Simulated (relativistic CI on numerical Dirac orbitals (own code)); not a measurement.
# Bk⁷⁷⁺: what numerical and physical settings do to a radial Dirac CI calculation

Reference input:

```
atom Bk  Z=97  charge=77  electrons=20
nucleus A=247  rms_radius_fm=5.8153
hamiltonian dirac-coulomb  breit=on  qed=on  c_scale=1
orbitals kli  potential=per-configuration
slater_scale 1
correlation none
mixing on
grid step=0.0125 r_max=2
scf mixing=0.4 start=green max_iterations=150 tolerance=2e-08 node_fill=0.05
configurations
  [Ar] 3d2
  [Ne] 3s2 3p5 3d3
end
```

Computed lowest total energy -24936.80944 Ha, first excitation 293835.2 cm⁻¹, 18 SCF steps. Runs with settings changed; * marks those that are bad on purpose:

| Changed | Outcome | Lowest level | ΔE (Ha) | First excitation (cm⁻¹) | SCF steps | Message |
| --- | --- | --- | --- | --- | --- | --- |
| node fill of the KLI weights 0.2 | converged | 3p⁶3d² ³F2 | -0.0352 | 293593.4 | 18 |  |
| SCF tolerance 0.0001, QED terms off | converged | 3p⁶3d² ³F2 | -32.1 | 293821.9 | 11 |  |
| SCF tolerance 1e-05 | converged | 3p⁶3d² ³F2 | 9.37e-07 | 293835.3 | 14 |  |
| QED terms off, SCF tolerance 0.0001, node fill of the KLI weights 0 | converged | 3p⁶3d² ³F2 | -32.1 | 293914.4 | 11 |  |
| node fill of the KLI weights 50 * | converged | 3p⁶3d² ³F2 | -0.0985 | 291208.5 | 18 |  |
| SCF mixing 2.5 * | converged | 3p⁶3d² ³F2 | -1.06e-08 | 293835.2 | 19 |  |
